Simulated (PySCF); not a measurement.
Members of one series of related molecules.

All values: B3LYP/def2-SVPD (PySCF) at GFN2-xTB geometries, gas phase, one conformer each. Core orbitals are frozen in the response; Δα² is half the sum of the squared differences of the principal polarisabilities.

Problem. Rank by HOMO energy, lowest first.
A. `CC(C)CC#P`
B. `FC(F)(F)CC#P`
C. `C[Si](C)(C)C#P`

Solution. B (-7.76 eV), C (-7.39 eV), A (-7.12 eV).

All values together:

| SMILES | change | formula | μ (D) | HOMO (eV) | LUMO (eV) | α (Å³) | Δα (Å³) | electrons | α per electron (Å³) |
| --- | --- | --- | --- | --- | --- | --- | --- | --- | --- |
| FC(F)(F)CC#P | parent | C3H2F3P | 2.01 | -7.76 | -1.78 | 9.27 | 5.33 | 62 | 0.150 |
| C[Si](C)(C)C#P | CH2CF3 replaced by SiMe3 | C4H9PSi | 1.05 | -7.39 | -1.62 | 15.02 | 5.93 | 62 | 0.242 |
| CC(C)CC#P | CH2CF3 replaced by iBu | C5H9P | 1.64 | -7.12 | -1.11 | 12.83 | 6.76 | 54 | 0.238 |
| CO[C@H](C)C#P | CH2CF3 replaced by CH(CH3)OCH3 | C4H7OP | 1.04 | -7.35 | -1.55 | 11.73 | 5.09 | 54 | 0.217 |

Conformers: `[CH3:1][CH:2]([CH3:3])[CH2:4][C:5]#[P:6]` with C1–C2–C4–C5 65°; `[CH3:1][O:2][C@H:3]([CH3:4])[C:5]#[P:6]` with C1–O2–C3–C4 -172°.

Problem. Give the shifts from the parent, `FC(F)(F)CC#P`.

Solution. 
```
        SMILES  change in μ (D)  change in HOMO (eV)  change in LUMO (eV)  change in mean α (Å³)
C[Si](C)(C)C#P            -0.96                +0.37                +0.16                  +5.75
     CC(C)CC#P            -0.37                +0.64                +0.67                  +3.56
 CO[C@H](C)C#P            -0.97                +0.41                +0.23                  +2.46
```

Run times: 4 timed runs behind this (TDDFT B3LYP/def2-SVPD; inputs of 9 to 15 atoms) took 23 to 69 s of wall time each, on one thread of Arm Neoverse V1 (where recorded). Some hosts were shared, so the times are rough.
